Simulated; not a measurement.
Harmonic frequencies (cm⁻¹) at PBE0-D4/def2-TZVP from the program: 118, 176, 199, 256, 336, 380, 502, 566, 682, 813, 819, 887, 927, 2258, 2262.

(1) Which molecule is it?
A. `F[Si@@H]1[Se][Si@@H]1F`
B. `N[SiH]1NP1`
C. `[F][GeH2][C]1=CC1`
D. `O=[CH][AlH][F]`

## Answers

(1) A.

Wall-clock times of runs on species here: PBE0-D4/def2-TZVP vibrational analysis (4 runs), 56 s to 3.6 min each. They ran on 2 to 4 threads of various Arm Neoverse and Intel Xeon processors. Shared hosts; development build.
